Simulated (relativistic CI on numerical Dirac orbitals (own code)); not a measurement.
Calculated levels, Fl LXX

These numbers are calculated, not measured: Dirac-Coulomb-Breit CI, orbitals from a KLI potential per configuration, a model potential for QED, unscaled Slater integrals (own radial code, finite nucleus).

Configuration list (outside the closed core [Ar] 3d10): 4s2 4p6 4d9, 4s2 4p6 4d8 4f, 4s2 4p5 4d10, 4s2 4p5 4d9 4f, 4s 4p6 4d10, 4s 4p6 4d9 4f, 4s2 4p6 4d8 5s, 4s2 4p6 4d7 4f 5s, 4s2 4p6 4d8 5p, 4s2 4p5 4d9 5s, 4s2 4p6 4d7 5s 5p, 4s2 4p6 4d8 5f, 4s 4p6 4d8 4f 5s, 4p6 4d10 4f, 4s2 4p5 4d9 5d, 4s2 4p6 4d8 6p, 4s2 4p6 4d8 6f, 4s2 4p5 4d9 5g, 4s 4p6 4d9 5p, 4s2 4p5 4d9 6s, 4s2 4p6 4d8 7p, 4p6 4d10 5p, 4s2 4p6 4d8 7f, 4p6 4d9 4f2, 4p6 4d8 4f3, 4p5 4d10 4f2, 4p5 4d9 4f3, 4p6 4d8 4f2 5s, 4s2 4p6 4d7 5s2, 4s2 4p6 4d6 4f 5s2, 4s2 4p5 4d7 4f 5s2, 4s 4p6 4d7 4f 5s2, 4p6 4d10 5s, 4p5 4d10 4f 5s. Double excitations out of closed p, d and f shells are left out; levels of such configurations are missing from the list, as are those of other unlisted configurations, and high levels can miss mixing partners. These lack a partner that the ground configuration has and come out too high: 4s2 4p6 4d8 5p, 4s2 4p5 4d9 5s, 4s2 4p6 4d8 5f, 4s2 4p5 4d9 5d, 4s2 4p6 4d8 6p.

The lowest level is 4s2 4p6 4d9 2D_5/2, with 100 % of that term; Hund's rules for 4s2 4p6 4d9 give 2D with J = 5/2, in agreement.

```tsv
No.	Configuration	Term	J	E (Ry)	%	Landé g	jj configuration (%)
1	4s2 4p6 4d9	2D	5/2	0.0000	100	1.187	4d5/2^5 (100)
2	4s2 4p6 4d9	2D	3/2	12.1768	100	0.785	4d3/2^3 4d5/2^6 (100)
3	4s2 4p6 4d8 4f	2F°	5/2	28.2641	29	1.130	4d5/2^4 4f5/2 (100)
4	4s2 4p6 4d8 4f	4P°	3/2	28.5003	35	1.480	4d5/2^4 4f5/2 (99)
5	4s2 4p6 4d8 4f	4F°	7/2	28.5973	36	1.119	4d5/2^4 4f5/2 (97)
6	4s2 4p6 4d8 4f	2I°	13/2	28.7728	46	1.058	4d5/2^4 4f5/2 (100)
7	4s2 4p6 4d8 4f	4G°	9/2	28.9644	31	1.080	4d5/2^4 4f5/2 (99)
8	4s2 4p6 4d8 4f	2F°	5/2	29.0616	38	1.072	4d5/2^4 4f5/2 (97)
9	4s2 4p6 4d8 4f	4H°	11/2	29.1441	34	1.080	4d5/2^4 4f5/2 (99)
10	4s2 4p6 4d8 4f	2G°	7/2	29.4657	34	1.054	4d5/2^4 4f5/2 (99)
11	4s2 4p6 4d8 4f	2D°	3/2	29.5613	47	0.900	4d5/2^4 4f5/2 (99)
12	4s2 4p6 4d8 4f	2H°	9/2	29.7938	36	1.023	4d5/2^4 4f5/2 (99)
13	4s2 4p6 4d8 4f	2P°	1/2	29.8736	50	0.399	4d5/2^4 4f5/2 (100)
14	4s2 4p6 4d8 4f	2F°	5/2	30.8349	55	0.872	4d5/2^4 4f5/2 (99)
15	4s2 4p6 4d8 4f	4I°	15/2	32.3288	82	1.163	4d5/2^4 4f7/2 (100)
16	4s2 4p6 4d8 4f	2P°	1/2	32.4297	46	1.299	4d5/2^4 4f7/2 (100)
17	4s2 4p6 4d8 4f	2G°	9/2	32.4737	54	1.156	4d5/2^4 4f7/2 (99)
18	4s2 4p6 4d8 4f	4H°	13/2	32.6673	67	1.166	4d5/2^4 4f7/2 (100)
19	4s2 4p6 4d8 4f	2F°	7/2	32.9538	50	1.151	4d5/2^4 4f7/2 (99)
20	4s2 4p6 4d8 4f	2H°	11/2	32.9715	47	1.154	4d5/2^4 4f7/2 (99)
21	4s2 4p6 4d8 4f	2P°	3/2	33.3847	39	1.185	4d5/2^4 4f7/2 (91)
22	4s2 4p6 4d8 4f	2G°	9/2	33.5289	47	1.153	4d5/2^4 4f7/2 (99)
23	4s2 4p6 4d8 4f	2D°	5/2	33.8100	49	1.130	4d5/2^4 4f7/2 (98)
24	4s2 4p6 4d8 4f	4G°	11/2	33.8425	50	1.156	4d5/2^4 4f7/2 (100)
25	4s2 4p6 4d8 4f	2D°	3/2	34.1823	38	1.159	4d5/2^4 4f7/2 (97)
26	4s2 4p6 4d8 4f	2F°	7/2	34.8011	54	1.139	4d5/2^4 4f7/2 (100)
27	4s2 4p6 4d8 4f	2D°	5/2	35.0780	27	1.142	4d5/2^4 4f7/2 (87)
28	4s2 4p6 4d8 4f	2F°	7/2	35.1147	32	1.105	4d5/2^4 4f7/2 (85)
29	4s2 4p5 4d10	2P°	3/2	38.2181	69	1.338	4p3/2^3 (69)
30	4s2 4p6 4d8 4f	4F°	3/2	40.1510	74	0.565	4d3/2^3 4d5/2^5 4f5/2 (98)
```

Energies count from the lowest computed level; ° marks odd parity. Filled j subshells are mostly left out of the jj labels.

The mean weight of the leading LS term, summed over parents, in these 30 levels is 50 %, and that of the leading jj configuration (from the same eigenvectors) 97 %, so jj coupling describes them better and the LS labels are nominal.

At this charge energies of transitions that change n are usually good to better than 1 %, and those within a shell (Δn = 0) to a few per cent.

LS names give the leading component of a level, which can be under half, so a name can repeat, a term be missing and a line seem to break the LS rules.

The calculation behind this took 12 s (wall time) on one thread of Arm Neoverse V1. The host was shared with other jobs.
